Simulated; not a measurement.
Results of a calculation; reference values are marked as such.
Sc5+, configuration [Ne] 3s2 3p4. Code: a radial shooting solver on a logarithmic mesh with Libxc functionals. Model: scalar-relativistic Kohn-Sham, B86b exchange with PBE correlation, spin-polarised, spherical densities, point nucleus; open shells are filled with parallel spins first.

X-ray form factor f0, the Fourier transform of the density (f0(0) = 16):

| sin(theta)/lambda (1/angstrom) | f0 (electrons) |
|---|---|
| 0.05 | 15.846 |
| 0.1 | 15.402 |
| 0.15 | 14.716 |
| 0.2 | 13.859 |
| 0.25 | 12.910 |
| 0.3 | 11.941 |
| 0.4 | 10.161 |
| 0.5 | 8.769 |
| 0.6 | 7.767 |
| 0.8 | 6.466 |
| 1 | 5.475 |
| 1.25 | 4.322 |
| 1.5 | 3.336 |
| 2 | 2.086 |

Time and hardware: the run behind this needed 0.19 s of wall time on one thread (processor not recorded).
